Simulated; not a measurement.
Reaction (ligand exchange at the In–C bond): `CCC[CH](Cl)[InH2]` + `N=C=O` → `O=C=[N][InH2]` + `CCCCCl`

Calculated with an electronic-structure code (gas phase, PBE0-D4/def2-TZVP geometries, no zero-point term in ΔE). CCSD(T)/CBS is the MP2 limit (def2-TZVPP, def2-QZVPP) plus CCSD(T) − MP2 in def2-TZVPP, frozen cores. This one scheme is used for every species. Functionals use def2-TZVPP. B3LYP here is the variant with VWN-RPA as its local correlation; programs differ in this. def2 core potentials past Kr. For In outer-core shells are correlated without core-valence functions, which leaves a few kJ/mol of doubt a bond. Each species was taken in one conformer, which may not be the lowest.

(1) Is it downhill or uphill in electronic energy at CCSD(T)/CBS, and by how much? (Best estimate.)

(2) What do these levels give: LDA (SPW92), B3LYP-D4, ωB97X-V, CCSD/def2-SVP, CCSD(T)/def2-TZVPP, SCS-MP2/def2-QZVPP? (Estimate.)

(3) What do rigid-rotor, harmonic-oscillator terms from PBE0-D4/def2-TZVP frequencies (298.15 K, 1 bar) make of the CCSD(T)/CBS value? (Best estimate.)

Largest T1 diagnostic among the species: 0.018.

Results:

(1) The calculation gave: Downhill: ΔE = -1.04 eV.

(2) The calculation gave: LDA (SPW92) -0.90, B3LYP-D4 -1.10, ωB97X-V -1.13, CCSD/def2-SVP -1.19, CCSD(T)/def2-TZVPP -1.09, SCS-MP2/def2-QZVPP -1.14 eV.

(3) Computed: ΔZPE = +0.08 eV, ΔH = -0.98 eV, ΔS = 12 J/(mol·K), ΔG = -1.02 eV. Modes under 50 cm⁻¹ make the entropy rough.

From r2SCAN to r2SCAN0 (25 % exact exchange), in def2-TZVPP and without D4, ΔE moves by −0.06 eV. The D4 term adds +0.13 eV with B3LYP and +0.07 eV with PBE0; it sums over pairs of atoms, weighted by their polarisabilities, and B3LYP, whose exchange is more repulsive, gets the larger term. Leaving LDA and LC-ωPBE aside and taking each functional with its dispersion term where it has one, the values, not all of them listed here, spread over 0.22 eV, from BHLYP-D4 to PBE-D4. LDA lies +0.16 eV from PBE without D4.

Wall-clock times of runs on species here (4 to 16 atoms): PBE-D4/def2-TZVPP single point (4 runs), 0.7 to 2 s each on 2 to 4 threads, plus one NVIDIA H100 GPU for one of the runs; PBE0-D4/def2-TZVP vibrational analysis (4 runs), 16 s to 2.8 min each on 2 to 4 threads, plus one NVIDIA H100 GPU for one of the runs. They ran on AMD EPYC 7R13 or Intel Xeon 6975P-C (where recorded). Some hosts and some GPUs were shared, so the times are rough. The program was a development build.
